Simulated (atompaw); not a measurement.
## Pseudopotential generation for nobelium: PAW (atompaw), PBE, scalar-relativistic.

atompaw 4.2.0.5 input, output lines left out:

```
No 102
GGA-PBE scalarrelativistic loggrid 2001 logderivrange -4 5 226
7 7 6 5 0 0
7 0 1.5
7 1 0
6 2 0
0 0 0
c
c
c
c
c
c
v
c
c
c
c
v
v
c
c
c
v
c
v
3
3.00 2.40 2.15 2.95
y
0.35
n
n
y
0.15
n
y
0.3
n
custom polynom2 7 10 vanderbiltortho besselshape
4 0 troulliermartins
3.00
2.70
2.70
3.00
3.00
3.00
1.10
1.10
```

All-electron outer shells of the reference configuration (PBE, scalar-relativistic, ld1.x):

```
shell  level (eV)  outermost node (bohr)  outermost maximum (bohr)
   5d     -149.85                   0.36                      0.65
   6s      -67.38                   0.64                      1.09
   6p      -28.97                   0.73                      1.35
   5f       -9.13                   0.36                      0.79
   7s       -6.85                   1.45                      3.00
   6d       -2.92                   0.88                      2.31
   7p       -2.85                   1.93                      4.54
```

Problem. Does the generator finish with these settings?

Solution. Yes, a potential is produced.

Problem. What does a ghost test show?

Solution. Ghost state, extra bound levels that the all-electron valence spectrum of the same l lacks: s at -101.2 eV (other channels not judged). A true bound ghost makes a file unfit for plane-wave use.

Problem. Is the overlap operator S = 1 + Σ q|β⟩⟨β| positive definite (Bessel basis up to 400 Ry)?

Solution. Yes: its lowest eigenvalue is 0.62 (s channel).

Timing: the atompaw run behind this took 22 s (wall time) on one thread (processor not recorded).
